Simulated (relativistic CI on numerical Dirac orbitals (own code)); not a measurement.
Radial Dirac CI calculation of Pt³⁵⁺.

Command:

```sh
python run_levels.py task.json out
```

Input:

```
atom Pt  Z=78  charge=35  electrons=43
nucleus A=195  rms_radius_fm=5.4270
hamiltonian dirac-coulomb  breit=on  qed=on  c_scale=1
orbitals kli  potential=per-configuration
slater_scale 0.5
correlation none
mixing on
grid step=0.0125 r_max=12.3
scf mixing=0.4 start=green max_iterations=150 tolerance=2e-08 node_fill=0.05
configurations
  [Kr] 4d7
  [Ar] 3d10 4s2 4p5 4d8
  [Ar] 3d10 4s2 4p4 4d9
  [Ar] 3d10 4s 4p6 4d8
  [Ar] 3d10 4p6 4d9
end
```

Output:

```
SCF 1: [Kr] 4d7
 iter      energy (Ha)   residual   last orbital (Ha)
    1    -17514.726582   7.14e+00    -95.67510
    2    -17683.295566   3.87e+00    -76.33527
    3    -17749.985808   2.02e-01    -57.77276
    4    -17750.202753   1.34e-01    -58.31129
    5    -17750.273342   1.73e-03    -57.62969
    6    -17750.273487   2.16e-04    -57.62795
    7    -17750.273497   5.24e-06    -57.62636
    8    -17750.273497   9.83e-07    -57.62637
    9    -17750.273497   2.53e-07    -57.62636
   10    -17750.273497   1.30e-09    -57.62636
SCF 2: [Ar] 3d10 4s2 4p5 4d8
 iter      energy (Ha)   residual   last orbital (Ha)
    1    -17503.985854   7.15e+00    -95.67510
    2    -17673.947603   3.88e+00    -76.27955
    3    -17740.986912   2.04e-01    -57.70376
    4    -17741.212397   1.33e-01    -58.25349
    5    -17741.281661   2.01e-03    -57.56789
    6    -17741.281808   2.34e-04    -57.56546
    7    -17741.281819   8.60e-06    -57.56344
    8    -17741.281819   1.55e-06    -57.56349
    9    -17741.281819   6.66e-07    -57.56349
   10    -17741.281819   3.27e-09    -57.56349
SCF 3: [Ar] 3d10 4s2 4p4 4d9
 iter      energy (Ha)   residual   last orbital (Ha)
    1    -17493.096003   7.16e+00    -95.67510
    2    -17664.473669   3.88e+00    -76.22417
    3    -17731.866506   2.08e-01    -57.63564
    4    -17732.099992   1.33e-01    -58.19884
    5    -17732.169506   2.31e-03    -57.50667
    6    -17732.169659   2.66e-04    -57.50339
    7    -17732.169670   1.85e-05    -57.50104
    8    -17732.169671   1.87e-06    -57.50114
    9    -17732.169671   9.59e-07    -57.50114
   10    -17732.169671   3.76e-09    -57.50114
SCF 4: [Ar] 3d10 4s 4p6 4d8
 iter      energy (Ha)   residual   last orbital (Ha)
    1    -17495.852604   7.16e+00    -95.67510
    2    -17666.560502   3.87e+00    -76.29240
    3    -17733.749936   2.06e-01    -57.75547
    4    -17733.974824   1.36e-01    -58.31613
    5    -17734.047711   2.22e-03    -57.62351
    6    -17734.047860   2.67e-04    -57.61978
    7    -17734.047872   1.92e-05    -57.61817
    8    -17734.047872   1.69e-06    -57.61825
    9    -17734.047872   7.80e-07    -57.61825
   10    -17734.047872   4.70e-09    -57.61825
SCF 5: [Ar] 3d10 4p6 4d9
 iter      energy (Ha)   residual   last orbital (Ha)
    1    -17476.770863   7.17e+00    -95.67510
    2    -17649.651186   3.88e+00    -76.25002
    3    -17717.338508   2.10e-01    -57.74014
    4    -17717.572106   1.39e-01    -58.32253
    5    -17717.647585   2.86e-03    -57.61851
    6    -17717.647746   3.09e-04    -57.61208
    7    -17717.647759   4.21e-05    -57.61042
    8    -17717.647759   1.66e-06    -57.61060
    9    -17717.647759   1.01e-06    -57.61060
   10    -17717.647759   5.95e-09    -57.61060
orbital energies (Ha): 3p3/2 -148.2767  3d3/2 -132.9676  3d5/2 -129.9094  4s -73.2009  4p1/2 -69.1736  4p3/2 -65.0106  4d3/2 -58.4953  4d5/2 -57.6264
configuration averages (Ha): Dirac-Coulomb, Breit, QED
  4s2 4p6 4d7                 -17750.273497   20.515398   14.162405
  4s2 4p5 4d8                 -17741.281819   20.470132   14.155207
  4s2 4p4 4d9                 -17732.169671   20.425297   14.148012
  4s 4p6 4d8                  -17734.047872   20.482776   14.105241
  4p6 4d9                     -17717.647759   20.451088   14.048051
levels: no., configuration, term, J, E (cm-1), weight
   1 4s2 4p6 4d7            4F   9/2              0.0  0.55
   2 4s2 4p6 4d7            2P   3/2          20793.0  0.49
   3 4s2 4p6 4d7            2D   5/2          34305.9  0.52
   4 4s2 4p6 4d7            4F   7/2         177452.0  0.83
   5 4s2 4p6 4d7            4F   9/2         189818.0  0.39
   6 4s2 4p6 4d7            4P   3/2         193979.4  0.37
   7 4s2 4p6 4d7            4P   5/2         198079.5  0.57
   8 4s2 4p6 4d7            2P   1/2         199994.2  0.51
   9 4s2 4p6 4d7            2H   11/2        205430.1  1.00
  10 4s2 4p6 4d7            2F   7/2         216763.6  0.59
  11 4s2 4p6 4d7            2F   5/2         222422.8  0.58
  12 4s2 4p6 4d7            2D   3/2         254240.6  0.89
  13 4s2 4p6 4d7            4F   5/2         367519.2  0.67
  14 4s2 4p6 4d7            4P   3/2         374423.9  0.37
lowest total energy -17716.694366 Ha
end: converged
```

Against the reference input this run has: end of the grid at 12.3 bohr, Slater scale 0.5. The reference run ends at -17716.796223 Ha with Breit and QED terms.

Run time about 0.21 s of CPU on one thread of Neoverse-V2 (shared host).
